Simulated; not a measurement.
Species: Bi II. Configuration: [Hg] 6p2 (the NIST ground configuration). Calculated with a radial shooting solver on a logarithmic mesh with Libxc functionals: scalar-relativistic Kohn-Sham, PBEsol, spin-polarised, spherical densities, finite nucleus; open shells are filled with parallel spins first (spin-orbit coupling, left out, can overturn this in heavy ions); Fermi nuclear charge, rms radius 5.5211 fm.

Normalised radial functions P(r) = r R(r), r in bohr:

| r | 5d up |
|---|---|
| 0.0006036 | 0.0000 |
| 0.0008181 | 0.0000 |
| 0.001109 | 0.0000 |
| 0.001515 | 0.0000 |
| 0.002053 | 0.0001 |
| 0.002782 | 0.0002 |
| 0.00377 | 0.0004 |
| 0.00511 | 0.0009 |
| 0.006981 | 0.0021 |
| 0.009461 | 0.0047 |
| 0.01282 | 0.0103 |
| 0.01738 | 0.0217 |
| 0.02355 | 0.0442 |
| 0.03192 | 0.0850 |
| 0.04361 | 0.1536 |
| 0.0591 | 0.2446 |
| 0.08009 | 0.3316 |
| 0.1085 | 0.3460 |
| 0.1471 | 0.1999 |
| 0.201 | -0.1321 |
| 0.2724 | -0.4559 |
| 0.3691 | -0.4721 |
| 0.5003 | -0.0436 |
| 0.678 | 0.5847 |
| 0.9263 | 0.9867 |
| 1.255 | 0.9359 |
| 1.701 | 0.6147 |
| 2.306 | 0.2899 |
| 3.125 | 0.0938 |
| 4.269 | 0.0176 |
| 5.786 | 0.0018 |
| 7.841 | 0.0001 |

5d up: eigenvalue -35.227 eV, 2 radial nodes at r = 0.180, 0.511 bohr, <r> = 1.24 bohr, 90 % of the charge inside 1.86 bohr.

Run time: the run behind this took 0.39 s of wall time on one thread (processor not recorded).
